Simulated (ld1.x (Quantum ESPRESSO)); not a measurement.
Scattering properties, TM potential for Bi (Z = 83)

ld1.x (Quantum ESPRESSO) 7.5 input, shortened:

```
&input
   title='Bi', zed=83., rel=2, dft='PBESOL', iswitch=3,
   config='[Xe] 4f14 5d10 6s2 6p2 6d-2', rel_dist='average'
 /
 &inputp
   pseudotype=2, tm=.true., lloc=-2, rcloc=1.40,
   nlcc=.true., new_core_ps=.true., rcore=0.85
 /
3
6S  1  0   2.00   0.00  1.45  1.45  0.0
6P  2  1   2.00   0.00  2.55  2.55  0.0
6D  3  2  -2.00   0.05  2.05  2.05  0.0
 &test
   configts(1)='6s2 6p2'
 /
```

Open shells are filled in proportion to 2j + 1 (rel_dist='average').

The phase is arctan(r·u′/u) with u = r·R(r), unwrapped; energies in Ry, scanned from -4 to 5 Ry. A pole is an energy at which the radial function vanishes at the test radius. The pseudo phase is shifted by a multiple of π to meet the all-electron one at the reference energy, and phase errors are pseudo minus all-electron; the curves can meet again beyond the range given. Levels narrower than the energy grid can be missing from the lists of poles.

For each channel, where are the poles, and over which energies does the pseudopotential scatter like the atom?

```csv
channel,radius (bohr),reference energy (Ry),"poles, all-electron","poles, pseudo",unbroken range about the reference energy with phases within 0.05 rad,phase error 1 Ry above the reference energy (rad)
s,2.75,-1.63,-0.78,"-3.44, -0.76",-3.3 to 1.4,+0.005
p1/2,2.75,-0.97,0.38,"0.18, 1.29",below 0.3,-0.024
p3/2,2.75,-0.80,1.01,"-0.32, 1.21",below -0.4,-3.104
d3/2,2.75,0.05,"-2.65, 3.29",0.81,-2.0 to 0.3,-1.373
d5/2,2.75,0.05,"-2.41, 3.47",0.69,-1.6 to 0.3,-1.785
```

Note: ghost states, extra bound levels that the all-electron valence spectrum of the same l lacks: d3/2 at -201.4 eV, d5/2 at -119.3 eV, s at -46.9 eV, p3/2 at -4.2 eV. A true bound ghost makes a file unfit for plane-wave use.

Phases in the p1/2 channel:

| E (Ry) | all-electron | pseudo |
| --- | --- | --- |
| -4.00 | 1.343 | 1.341 |
| -3.52 | 1.316 | 1.315 |
| -3.04 | 1.278 | 1.276 |
| -2.56 | 1.217 | 1.214 |
| -2.08 | 1.100 | 1.095 |
| -1.60 | 0.784 | 0.777 |
| -1.12 | -0.371 | -0.372 |
| -0.64 | -1.224 | -1.228 |
| -0.16 | -1.457 | -1.472 |
| 0.32 | -1.562 | -1.613 |
| 0.80 | -1.629 | -3.648 |
| 1.28 | -1.684 | -4.711 |
| 1.76 | -1.742 | -4.788 |
| 2.24 | -1.814 | -4.845 |
| 2.72 | -1.927 | -4.906 |
| 3.20 | -2.158 | -4.990 |
| 3.68 | -2.814 | -5.139 |
| 4.16 | -3.862 | -5.502 |
| 4.64 | -4.292 | -6.504 |

Timing: the calculation behind this needed 1.8 s on one thread (processor not recorded).
